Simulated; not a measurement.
The same group exchange along the group B, Al, Ga, In.

Computed with an electronic-structure code on PBE0-D4/def2-TZVP structures; ΔE is electronic, products minus reactants. CCSD(T)/CBS is the MP2 limit (def2-TZVPP, def2-QZVPP) plus CCSD(T) − MP2 in def2-TZVPP, frozen cores. This one scheme is used for every species. DFT in def2-TZVPP. def2 core potentials past Kr. For Ga, In outer-core shells are correlated without core-valence functions, which leaves a few kJ/mol of doubt a bond. Scalar relativity is left out up to krypton. One conformer a species, not always the lowest.

```
                                                     reaction  revPBE-D4 (kcal/mol)  PBE-D4 (kcal/mol)  CCSD(T)/CBS(def2) (kcal/mol)
                  `FB(Cl)Cl` + `C=CSC` → `CSB(Cl)Cl` + `C=CF`                  20.2               20.0                          22.3
`[F][Al]([Cl])[Cl]` + `C=CSC` → `C[S][Al]([Cl])[Cl]` + `C=CF`                  24.1               23.1                          26.8
`[F][Ga]([Cl])[Cl]` + `C=CSC` → `C[S][Ga]([Cl])[Cl]` + `C=CF`                   4.9                3.9                           5.3
`[F][In]([Cl])[Cl]` + `C=CSC` → `C[S][In]([Cl])[Cl]` + `C=CF`                   0.6               -1.1                          -0.2
```

Largest T1 diagnostic: 0.014, for `[F][In]([Cl])[Cl]`.

Wall-clock times of runs on species here (4 to 10 atoms): revPBE-D4/def2-TZVPP single point (10 runs), 0.45 to 8.6 s each; PBE0-D4/def2-TZVP vibrational analysis (10 runs), 8 s to 4.3 min each. They ran on 2 to 4 threads of various AMD EPYC, Arm Neoverse and Intel Xeon processors (where recorded). Some hosts were shared with other jobs. The program was a development build.
